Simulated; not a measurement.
Results of a calculation; reference values are marked as such.
Species: the europium ion Eu3+. Configuration: [Xe] 4f6 (the NIST ground configuration). Level of theory: Dirac Kohn-Sham, LDA (Slater exchange, Perdew-Zunger correlation), spin-unpolarised, spherical densities, point nucleus; open shells are shared between the two j in proportion to 2j + 1 (a radial shooting solver on a logarithmic mesh with Libxc functionals).

Normalised radial functions P(r) = r R(r) (large component), r in bohr:

r	5s1/2	5p1/2	5p3/2
0.001057	0.0445	0.0031	0.0007
0.001399	0.0558	0.0042	0.0011
0.001836	0.0688	0.0059	0.0019
0.002429	0.0846	0.0084	0.0033
0.003214	0.1025	0.0122	0.0055
0.004253	0.1216	0.0178	0.0091
0.005582	0.1399	0.0259	0.0149
0.007386	0.1552	0.0383	0.0242
0.009773	0.1622	0.0562	0.0386
0.01293	0.1539	0.0813	0.0601
0.01697	0.1233	0.1136	0.0894
0.02246	0.0614	0.1541	0.1283
0.02971	-0.0322	0.1961	0.1724
0.03932	-0.1438	0.2262	0.2104
0.0516	-0.2344	0.2218	0.2210
0.06828	-0.2522	0.1553	0.1763
0.09034	-0.1398	0.0110	0.0533
0.1195	0.0955	-0.1809	-0.1312
0.1569	0.3230	-0.3189	-0.2887
0.2076	0.3483	-0.2780	-0.2950
0.2747	0.0438	0.0027	-0.0618
0.3634	-0.3997	0.3661	0.2986
0.4809	-0.5378	0.4864	0.4798
0.6312	-0.1383	0.1795	0.2557
0.8351	0.5519	-0.4051	-0.2879
1.105	0.9914	-0.8627	-0.7810
1.462	0.9259	-0.9269	-0.9207
1.919	0.5651	-0.6692	-0.7156
2.539	0.2196	-0.3256	-0.3765
3.36	0.0508	-0.1010	-0.1277
4.445	0.0061	-0.0179	-0.0252

5s1/2: eigenvalue -73.033 eV, 4 radial nodes at r = 0.0272, 0.108, 0.282, 0.669 bohr, <r> = 1.35 bohr, 90 % of the charge inside 1.94 bohr. 5p1/2: eigenvalue -54.122 eV, 3 radial nodes at r = 0.0919, 0.274, 0.692 bohr, <r> = 1.50 bohr, 90 % of the charge inside 2.18 bohr. 5p3/2: eigenvalue -49.845 eV, 3 radial nodes at r = 0.0986, 0.289, 0.727 bohr, <r> = 1.58 bohr, 90 % of the charge inside 2.30 bohr.

Cost: the calculation behind this took 0.2 s of wall time on one thread (processor not recorded).
